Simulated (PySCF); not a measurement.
Method: PBE-D3(BJ)/def2-TZVP // PBE0-D3(BJ)/def2-TZVP (PySCF). Isolated molecules, 0 K electronic values unless said otherwise. One relaxed conformer stands for a flexible species; it need not be the lowest. 

Reference species (SMILES): `C=CCN` (neutral, multiplicity 1).

```json
{
  "HOMO–LUMO gap": "4.89 eV",
  "LUMO": "-0.65 eV",
  "HOMO": "-5.54 eV"
}
```

Changed species: `CC(N)=C`.

Predict the effect on the HOMO–LUMO gap, LUMO and HOMO.

the HOMO–LUMO gap falls by 0.14 eV, to 4.75 eV; the LUMO increases by 0.65 eV, to 0.00 eV; the HOMO rises by 0.79 eV, to -4.75 eV.
